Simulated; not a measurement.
Species: Db IV. Configuration: [Rn] 5f13.5 6d2.5 (fractional occupations, a model configuration). Calculated with a radial shooting solver on a logarithmic mesh with Libxc functionals: scalar-relativistic Kohn-Sham, BLYP, spin-unpolarised, spherical densities, finite nucleus; Fermi nuclear charge, rms radius 5.96 fm (estimated from 0.836 A^(1/3) + 0.57 fm).

Radial electron density D(r) = 4 pi r^2 rho(r):

```
   r/bohr * D(r) (the largest magnitude, 212, reaches the edge; | marks zero)
  0.00252 |                           *
 0.003415 |                                  *
 0.004629 |                                       *
 0.006273 |                                         *
 0.008502 |                                       *
  0.01152 |                                   *
  0.01562 |                                   *
  0.02116 |                                          *
  0.02868 |                                                    *
  0.03887 |                                                      *
  0.05268 |                                             *
  0.07083 |                                             *
  0.09599 |                                                      *
   0.1301 |                                             *
   0.1763 |                                   *
   0.2389 |                                         *
   0.3238 |                           *
   0.4389 |               *
   0.5948 |               *
   0.8061 |         *
    1.093 |     *
    1.469 |  *
    1.991 |*
    2.698 *
    3.656 *
    4.955 *
    6.716 *
```

D(r) has 5 maxima, at r = 0.00632, 0.0345, 0.0991, 0.235, 0.540 bohr, and minima at 0.0138, 0.0613, 0.171, 0.464 bohr, inside which lie 1.80, 10.64, 30.28, 62.99 electrons.

Run time: the calculation behind this took 0.24 s of wall time on one thread (processor not recorded).
